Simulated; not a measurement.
Results of a calculation; reference values are marked as such.
All-electron atom: Md+ in [Rn] 5f13 7s1. Code: a radial shooting solver on a logarithmic mesh with Libxc functionals. Model: non-relativistic Kohn-Sham, LDA (Slater exchange, Perdew-Wang correlation), spin-unpolarised, spherical densities, point nucleus; relativity is left out, which matters for an element this heavy.

Local quantities along the radius. ELF = 1/(1 + alpha^2) is the electron localisation function; alpha = (tau - tau_W)/tau_unif compares the Pauli kinetic energy density with that of the uniform gas; 4 pi r^2 rho is in e/bohr; s = |grad rho|/(2 (3 pi^2)^(1/3) rho^(4/3)) is the reduced gradient; r v_xc is r times the local exchange-correlation potential (hartree bohr).

r (bohr),ELF,alpha,4 pi r^2 rho,s,r v_xc
0.000689,0.999,0.02478,3.867,0.3771,-0.05887
0.0009565,0.999,0.02664,7.061,0.3839,-0.08026
0.001338,0.999,0.02956,12.80,0.3937,-0.1095
0.001858,0.999,0.03405,22.21,0.4073,-0.1468
0.002579,0.998,0.04146,37.02,0.4269,-0.1941
0.00358,0.997,0.05453,58.33,0.4549,-0.2520
0.00497,0.994,0.07973,85.14,0.4952,-0.3190
0.0069,0.982,0.1342,112.1,0.5520,-0.3902
0.009655,0.930,0.2735,129.6,0.6259,-0.4583
0.0134,0.715,0.6306,129.6,0.6773,-0.5117
0.01861,0.385,1.263,122.9,0.5779,-0.5613
0.02583,0.390,1.252,136.9,0.3252,-0.6497
0.03585,0.647,0.7387,175.5,0.2774,-0.7880
0.04977,0.666,0.7077,189.8,0.3900,-0.9035
0.06965,0.410,1.199,167.6,0.3706,-0.9716
0.09669,0.529,0.9437,180.9,0.2198,-1.114
0.1342,0.640,0.7507,179.4,0.3559,-1.242
0.1863,0.349,1.365,133.3,0.3045,-1.261
0.2587,0.650,0.7332,146.2,0.2150,-1.455
0.3591,0.581,0.8484,96.29,0.5296,-1.422
0.5024,0.305,1.510,51.20,0.2512,-1.303
0.6975,0.698,0.6582,52.42,0.3266,-1.475
0.9682,0.445,1.117,28.11,0.5526,-1.358
1.344,0.439,1.130,14.04,0.5496,-1.229
1.866,0.558,0.8897,6.335,0.8650,-1.083
2.611,0.185,2.096,1.584,1.560,-0.8054
3.625,0.085,3.274,0.4608,1.430,-0.6320
5.032,0.809,0.4860,0.1954,2.083,-0.5581
6.985,0.996,0.05980,0.03507,5.513,-0.3811
9.696,1.000,0.01034,0.001560,21.26,-0.1683

On this mesh the ELF has minima near r = 0.022, 0.082, 0.19, 0.42, 1.1, 3.1 bohr, which separate the shells, and maxima near 0.042 (0.70), 0.11 (0.65), 0.31 (0.72), 0.70 (0.70), 1.9 (0.56).

Cost: the run behind this took 0.22 s of wall time on one thread of Arm Neoverse N1. The host was shared with other jobs, which can slow a run.
